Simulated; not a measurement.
`C[Se]B(C)F` → `[CH2]` (triplet) + `CB(F)[SeH]` at 700 K and 1 bar (formal loss of a carbene).

Isolated molecules relaxed with PBE0-D4/def2-TZVP; ΔE leaves out vibrations. CCSD(T)/CBS is the MP2 limit (def2-TZVPP, def2-QZVPP) plus CCSD(T) − MP2 in def2-TZVPP, frozen cores. This one scheme is used for every species. Triplets are unrestricted, without spin–orbit coupling. For Se outer-core shells are correlated without core-valence functions, which leaves a few kJ/mol of doubt a bond. Scalar relativity is left out up to krypton. Each species was taken in one conformer, which may not be the lowest.

```json
{"species": "`C[Se]B(C)F`", "CCSD(T)/CBS energy (Eh)": "-2605.10413", "H − E (kJ/mol)": "293.4", "S (J/(mol·K))": "487.5"}
{"species": "`[CH2]` (triplet)", "CCSD(T)/CBS energy (Eh)": "-39.09499", "H − E (kJ/mol)": "70.4", "S (J/(mol·K))": "226.8"}
{"species": "`CB(F)[SeH]`", "CCSD(T)/CBS energy (Eh)": "-2565.84504", "H − E (kJ/mol)": "197.2", "S (J/(mol·K))": "415.8"}
```

H − E and S are ideal-gas, rigid-rotor, harmonic terms from PBE0-D4/def2-TZVP, for one conformer and one mirror image of each species, with the whole ground term of open shells counted as degenerate. 1 Eh = 2625.50 kJ/mol, R = 8.31446 J/(mol·K).

**Question.** By hand: ΔE, ΔH, ΔS and ΔG.

**Answer.** ΔE = (-39.09499) + (-2565.84504) − (-2605.10413) = 0.16410 Eh = 430.8 kJ/mol. Δ(H − E) = 70.4 + 197.2 − 293.4 = -25.8, so ΔH = 405.0 kJ/mol. ΔS = 226.8 + 415.8 − 487.5 = 155.1 J/(mol·K). ΔG = 405.0 − 700 × (155.1)/1000 = 296.4 kJ/mol.

**Question.** By hand: the equilibrium constant, and the temperature at which ΔG would vanish if ΔH and ΔS stayed fixed.

**Answer.** log₁₀ K = −ΔG/(RT ln 10) = -22.1. ΔG = 0 at ΔH/ΔS = 2611 K, far beyond where these terms or the molecules hold.

The number of gas molecules changes by +1, which sets the sign of ΔS. A doubt of 5 kJ/mol in ΔE shifts log₁₀ K by 0.4 here. Other conformers and mirror images would add mixing entropy, several J/(mol·K) or more a flexible species. Modes under 60 cm⁻¹, often nearly free rotors, make the harmonic entropy too high. A triplet takes part, so the spin changes. These are equilibria of isolated gas molecules and say nothing of rates. Largest T1 diagnostic: 0.011 (customary marks: 0.02 for closed shells, 0.045 for open ones).

Wall-clock times of runs on species here (3 to 11 atoms): PBE0-D4/def2-TZVPP single point (3 runs), 0.5 to 6 s each on 2 to 4 threads; CCSD(T)/def2-QZVPP single point, 5.5 s on 2 threads; PBE0-D4/def2-TZVP relaxation (3 runs), 2.4 to 46 s each on 2 to 4 threads; MP2/def2-QZVPP single point (2 runs), 12 to 51 s each on 2 to 4 threads; CCSD(T)/def2-TZVPP single point (3 runs), 1 s to 8.1 min each on 2 to 4 threads; PBE0-D4/def2-TZVP vibrational analysis (3 runs), 1.9 s to 5.4 min each on 2 to 4 threads. The processor was AMD EPYC 7R13 (where recorded). Some hosts were shared with other jobs. The program was a development build.
